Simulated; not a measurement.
Consider the formal exchange of groups at the Si–C bond: `N[SiH](F)[CH2][AlH2]` + `BrCBr` → `N[SiH](F)Br` + `[AlH2][CH2]CBr`.

Gas-phase electronic energies from the program, PBE0-D4/def2-TZVP geometries. CBS: MP2 limit from def2 TZ/QZ plus the TZ coupled-cluster correction, frozen cores. For Br outer-core shells are correlated without core-valence functions, which leaves a few kJ/mol of doubt a bond. Scalar relativity is left out up to krypton. Each species was taken in one conformer, which may not be the lowest. Close contacts that the SMILES don't draw, and that count in the energies: Al···F 2.03 Å in `N[SiH](F)[CH2][AlH2]`.

```csv
level,ΔE (eV)
CCSD(T)/def2-TZVPP,-0.82
HF/def2-QZVPP,-1.13
MP2/def2-QZVPP,-0.86
CCSD/CBS(def2),-0.91
```

(1) What does CCSD(T)/CBS give? (An estimate is asked.)

Largest T1 diagnostic among the species: 0.011.

Answers

(1) The program gave: -0.86 eV. The listed levels differ from it by 0.04, -0.27, 0.00, -0.05 eV.

The D4 term adds +0.03 eV with B3LYP and +0.02 eV with PBE0; it sums over pairs of atoms, weighted by their polarisabilities, and B3LYP, whose exchange is more repulsive, gets the larger term. From PBE to PBE0 (25 % exact exchange), in def2-TZVPP and without D4, ΔE moves by −0.06 eV.

B3LYP here is the variant with VWN-RPA as its local correlation; programs differ in this.

CCSD(T)/CBS has its own doubt, a few kJ/mol and more with outer-core shells, so smaller differences from it don't rank the levels.

Wall-clock times of runs on species here (5 to 12 atoms): PBE0-D4/def2-TZVPP single point (4 runs), 1.2 to 3.3 s each; PBE0-D4/def2-TZVP vibrational analysis (2 runs), 26 s to 1.9 min each. They ran on 2 to 4 threads of various AMD EPYC and Arm Neoverse processors. The hosts were shared, so the times are rough. The program was a development build.
